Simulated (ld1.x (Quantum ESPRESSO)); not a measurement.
# u(r) = r·R(r): atom against pseudo-atom (curium)

Columns: radius, all-electron u(r) and pseudo u(r) of the 5d shell (level -125.90 eV) of curium in the configuration [Xe] 4f14 5d10 5f6 6s2 6p6 6d2 7s2 7p0; PBEsol, scalar-relativistic, PAW scheme, ld1.x (Quantum ESPRESSO) 7.5.

```
r (bohr)  all-electron  pseudo
   0.165       -0.2027  0.0175
   0.330       -0.4877  0.1237
   0.495        0.6779  0.3371
   0.660        1.2667  0.5881
   0.825        1.2530  0.7646
   0.990        0.9984  0.7892
   1.155        0.7171  0.6692
   1.320        0.4864  0.4837
   1.485        0.3186  0.3186
   1.650        0.2040  0.2040
   1.815        0.1287  0.1287
   1.980        0.0803  0.0803
   2.145        0.0498  0.0498
   2.310        0.0307  0.0307
   2.475        0.0188  0.0188
   2.640        0.0115  0.0115
   2.805        0.0070  0.0070
   2.970        0.0043  0.0043
   3.135        0.0026  0.0026
   3.300        0.0016  0.0016
   3.465        0.0010  0.0010
   3.630        0.0006  0.0006
   3.795        0.0004  0.0004
   3.960        0.0002  0.0002
   4.125        0.0001  0.0001
   4.290        0.0001  0.0001
```

Q: How many radial nodes do the two functions have?

A: The all-electron 5d function has n − l − 1 = 2 (the table is too coarse to show those close to the nucleus); the pseudo-wave has 0, since the states of the same l below it are removed with the core.

Q: At about which radius was the pseudo-wave matched?

A: 1.50 bohr, where the columns begin to agree (steps of 0.17 bohr).

Q: Is the pseudo-wave norm-conserving?

A: No, it belongs to a PAW set: the norm inside the radius is not constrained, and the difference is carried by the augmentation charge.

Run time: the calculation behind this took 5.8 s on one thread (processor not recorded).
